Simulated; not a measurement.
**Nudged elastic band run: CHClFSi**

Input file:

```yaml
crystal:
  periodic: [false, false, false]
  atoms:
    - { symbol: F, position_ang: [-0.793004, -0.834669, 0.889407] }
    - { symbol: C, position_ang: [-0.446867, -0.07995, -0.126194] }
    - { symbol: Si, position_ang: [1.175526, 0.834596, -0.314856] }
    - { symbol: Cl, position_ang: [-1.738776, 0.095023, -1.240327] }
    - { symbol: H, position_ang: [1.803121, -0.015, 0.79197] }
magnetization:
  spin_polarized: true
  initial_magnetization: 1
basis:
  gaussian: { orbitals: def2-SVP }
hamiltonian:
  xc: pbe0
neb:
  order_check: false
  images: 7
  f_tol: 0.03
  max_iterations: 60
  final_atoms:
    - { symbol: F, position_ang: [-0.63779204, -0.42213445, 1.29716295] }
    - { symbol: C, position_ang: [0.15523883, -0.14779097, 0.25953777] }
    - { symbol: Si, position_ang: [0.46466655, 1.66885285, -0.32527322] }
    - { symbol: Cl, position_ang: [-0.8469442, -0.12231104, -1.34099667] }
    - { symbol: H, position_ang: [0.86483086, -0.97661639, 0.10956917] }
  initial_path:
    images:
      - { positions_ang: [[-0.793004, -0.834669, 0.889407], [-0.446867, -0.07995, -0.126194], [1.175526, 0.834596, -0.314856], [-1.738776, 0.095023, -1.240327], [1.803121, -0.015, 0.79197]] }
      - { positions_ang: [[-0.7659378, -0.77912489, 0.94267634], [-0.38234622, -0.09704923, -0.11428003], [1.17675344, 0.89652224, -0.23201765], [-1.66674809, 0.05911496, -1.24392536], [1.63827867, -0.07946307, 0.64754669]] }
      - { positions_ang: [[-0.7388716, -0.72358078, 0.99594568], [-0.31782543, -0.11414847, -0.10236605], [1.17798087, 0.95844847, -0.1491793], [-1.59472017, 0.02320691, -1.24752371], [1.47343634, -0.14392615, 0.50312339]] }
      - { positions_ang: [[-0.71180541, -0.66803666, 1.04921501], [-0.25330465, -0.1312477, -0.09045208], [1.17920831, 1.02037471, -0.06634095], [-1.52269226, -0.01270113, -1.25112207], [1.308594, -0.20838922, 0.35870008]] }
      - { positions_ang: [[-0.68473921, -0.61249255, 1.10248435], [-0.18878387, -0.14834693, -0.07853811], [1.18043575, 1.08230095, 0.0164974], [-1.45066435, -0.04860917, -1.25472043], [1.14375167, -0.27285229, 0.21427678]] }
      - { positions_ang: [[-0.67300242, -0.56490303, 1.151154], [-0.10277819, -0.14820794, 0.00598086], [1.00149345, 1.22893892, -0.06894525], [-1.29973431, -0.06703464, -1.27628949], [1.07402147, -0.44879332, 0.18809988]] }
      - { positions_ang: [[-0.66126562, -0.5173135, 1.19982365], [-0.01677252, -0.14806895, 0.09049983], [0.82255115, 1.3755769, -0.15438791], [-1.14880427, -0.0854601, -1.29785855], [1.00429127, -0.62473434, 0.16192298]] }
      - { positions_ang: [[-0.64952883, -0.46972398, 1.2484933], [0.06923316, -0.14792996, 0.1750188], [0.64360885, 1.52221487, -0.23983056], [-0.99787424, -0.10388557, -1.31942761], [0.93456107, -0.80067537, 0.13574607]] }
      - { positions_ang: [[-0.63779204, -0.42213445, 1.29716295], [0.15523883, -0.14779097, 0.25953777], [0.46466655, 1.66885285, -0.32527322], [-0.8469442, -0.12231104, -1.34099667], [0.86483086, -0.97661639, 0.10956917]] }
```

Command:

```bash
$ dft run input.yaml --threads 2 --pin off --max-ram 3072MiB --backend cpu --events-out ev --progress --plain --runs-dir out
```

Output, in part (warnings, iteration lines, the closing report on the highest movable image, with atoms numbered from 0):

```
NEB end point (image 0): max|allowed force component| = 1.604e-2 eV/Å (the criterion of neb.relax_end_points is 1.000e-2)
NEB end point (image 8): max|allowed force component| = 8.139e-3 eV/Å (the criterion of neb.relax_end_points is 1.000e-2)
NEB iter   1: max|band force component| = 5.994e0 eV/Å  barrier→ = 2.1002 eV  barrier← = 2.5877 eV  Δτ_max = 0.1945 Å  (416 SCF iters)
NEB iter   2: max|band force component| = 2.606e0 eV/Å  barrier→ = 1.0772 eV  barrier← = 1.5646 eV  Δτ_max = 0.1806 Å  (298 SCF iters)
NEB iter   3: max|band force component| = 1.442e0 eV/Å  barrier→ = 0.7153 eV  barrier← = 1.2028 eV  Δτ_max = 0.1494 Å  (292 SCF iters)
NEB iter   4: max|band force component| = 9.635e-1 eV/Å  barrier→ = 0.6929 eV  barrier← = 1.1803 eV  Δτ_max = 0.0316 Å  (297 SCF iters)
NEB iter   5: max|band force component| = 5.251e-1 eV/Å  barrier→ = 0.6840 eV  barrier← = 1.1714 eV  CI = image 3  Δτ_max = 0.1501 Å  (328 SCF iters)
NEB iter   6: max|band force component| = 1.001e0 eV/Å  barrier→ = 0.7625 eV  barrier← = 1.2500 eV  CI = image 3  Δτ_max = 0.0384 Å  (300 SCF iters)
NEB iter   7: max|band force component| = 8.431e-1 eV/Å  barrier→ = 0.7571 eV  barrier← = 1.2445 eV  CI = image 3  Δτ_max = 0.0728 Å  (284 SCF iters)
NEB iter   8: max|band force component| = 1.276e0 eV/Å  barrier→ = 0.7562 eV  barrier← = 1.2436 eV  CI = image 3  Δτ_max = 0.0379 Å  (291 SCF iters)
NEB iter   9: max|band force component| = 5.474e-1 eV/Å  barrier→ = 0.7561 eV  barrier← = 1.2435 eV  CI = image 3  Δτ_max = 0.0385 Å  (311 SCF iters)
NEB iter  10: max|band force component| = 1.451e-1 eV/Å  barrier→ = 0.7560 eV  barrier← = 1.2435 eV  CI = image 3  Δτ_max = 0.0065 Å  (243 SCF iters)
NEB iter  11: max|band force component| = 3.478e-2 eV/Å  barrier→ = 0.7561 eV  barrier← = 1.2435 eV  CI = image 3  Δτ_max = 0.0031 Å  (271 SCF iters)
NEB iter  12: max|band force component| = 1.139e-2 eV/Å  barrier→ = 0.7560 eV  barrier← = 1.2435 eV  CI = image 3  Δτ_max = 0.0000 Å  (572 SCF iters)
Total energy: -24145.92521530 eV, -887.3463849663 hartree
Atom 0 at    -0.747297    -0.620255     1.080369 Å, force    -0.000575    -0.001800     0.002337 eV/Å
Atom 1 at    -0.321755     0.085080     0.056598 Å, force     0.005067     0.003710    -0.001077 eV/Å
Atom 2 at     1.180620     1.161616     0.037443 Å, force    -0.002234    -0.001146     0.000037 eV/Å
Atom 3 at    -1.379696    -0.188435    -1.289106 Å, force    -0.003675    -0.000164    -0.002826 eV/Å
Atom 4 at     1.268129    -0.438006     0.114695 Å, force     0.001417    -0.000600     0.001528 eV/Å
Dipole moment:    -0.101429    -0.075098    -0.053422 e Å
```

The forces met the threshold. A vibrational analysis at the climbing image gives one clearly imaginary mode, 982i cm⁻¹: a first-order saddle point.

Final band (atoms are numbered from 1 in the order of the input):

```json
{"image": "0", "path coordinate (Å)": "0.00", "energy (eV)": "0.00", "Si3–H5 (Å)": "1.53", "C2–H5 (Å)": "2.43", "Si3–Cl4 (Å)": "3.15"}
{"image": "1", "path coordinate (Å)": "0.44", "energy (eV)": "0.09", "Si3–H5 (Å)": "1.52", "C2–H5 (Å)": "2.31", "Si3–Cl4 (Å)": "3.16"}
{"image": "2", "path coordinate (Å)": "0.87", "energy (eV)": "0.41", "Si3–H5 (Å)": "1.53", "C2–H5 (Å)": "2.06", "Si3–Cl4 (Å)": "3.17"}
{"image": "3", "path coordinate (Å)": "1.31", "energy (eV)": "0.76", "Si3–H5 (Å)": "1.60", "C2–H5 (Å)": "1.67", "Si3–Cl4 (Å)": "3.18"}
{"image": "4", "path coordinate (Å)": "1.65", "energy (eV)": "0.44", "Si3–H5 (Å)": "1.74", "C2–H5 (Å)": "1.33", "Si3–Cl4 (Å)": "3.19"}
{"image": "5", "path coordinate (Å)": "1.99", "energy (eV)": "0.09", "Si3–H5 (Å)": "2.06", "C2–H5 (Å)": "1.15", "Si3–Cl4 (Å)": "3.19"}
{"image": "6", "path coordinate (Å)": "2.34", "energy (eV)": "-0.06", "Si3–H5 (Å)": "2.40", "C2–H5 (Å)": "1.11", "Si3–Cl4 (Å)": "3.08"}
{"image": "7", "path coordinate (Å)": "2.68", "energy (eV)": "-0.32", "Si3–H5 (Å)": "2.59", "C2–H5 (Å)": "1.10", "Si3–Cl4 (Å)": "2.78"}
{"image": "8", "path coordinate (Å)": "3.02", "energy (eV)": "-0.49", "Si3–H5 (Å)": "2.71", "C2–H5 (Å)": "1.10", "Si3–Cl4 (Å)": "2.44"}
```

The run took 2.7 min on 2 threads of Intel(R) Xeon(R) Platinum 8488C (Sapphire Rapids), with other jobs on the host, peak memory 0.21 GiB.
